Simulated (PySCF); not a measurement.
**Computed properties of C₂H₇BFNO, SMILES B(F)(N(C)C)O**

C2H7BFNO, SMILES CN(B(O)F)C. Coordinates come from a PBE0-D3(BJ)/def2-SVP optimisation. This is a generated structure with no PubChem entry under its InChIKey; it may be hypothetical. The values are those of a single conformer. All values are computed for the isolated molecule unless a solvent is named; none is compared with measurement here.

**Structure.** The optimised structure has Cs symmetry. All 33 harmonic modes at PBE0-D3(BJ)/def2-SVP (PySCF) are real, so it is a minimum. With heavy atoms numbered as in [B:1]([F:2])([OH:3])[N:5]([CH3:6])[CH3:7], the shortest bond between them is B1–F2 at 1.340 Å and the longest N5–C6 at 1.442 Å.

**Vibrations.** The strongest infrared lines (harmonic, unscaled, degenerate partners summed) lie at 1585 cm⁻¹ (439 km/mol, N 34 %, B 34 %, H 28 %), 1242 cm⁻¹ (167 km/mol, H 33 %, B 27 %, C 14 %, N 12 %, O 9 %), 1464 cm⁻¹ (163 km/mol, B 41 %, H 40 %). The softest mode is at 54 cm⁻¹ and the zero-point energy is 66.1 kcal/mol.

**Electronic structure.** HF/def2-TZVP (PySCF) places the frontier levels at -10.33 and 3.06 eV, a gap of 13.39 eV, and gives a dipole moment of 3.56 D and a mean polarisability of 45.9 bohr³. PBE/def2-TZVP (PySCF) at the same geometry gives -5.64 and -0.36 eV, so its gap is 8.11 eV narrower. An orbital gap is neither the optical nor the fundamental gap.

**Excitations.** TDA-PBE0/def2-SVPD (PySCF) has S1 at 5.88 eV (211 nm, f = 0.006, weak); the most intense of the 10 singlets computed lies at 7.87 eV (f = 0.21). T1 (TDA) is at 5.78 eV, 0.10 eV under S1. TDA-PBE/def2-SVPD (PySCF) puts S1 at 5.03 eV. No vertical singlet excitation falls in the visible range (under 3.1 eV).

**NMR.** GIAO shifts at KT2/pcSseg-1 (PySCF) (non-relativistic, atoms alike by connectivity averaged): ¹³C at 39.6 ppm against TMS; ¹H at 2.9 ppm against TMS; ¹⁹F at -185.9 ppm against CFCl3; ¹¹B at 6.5 ppm against BF3.
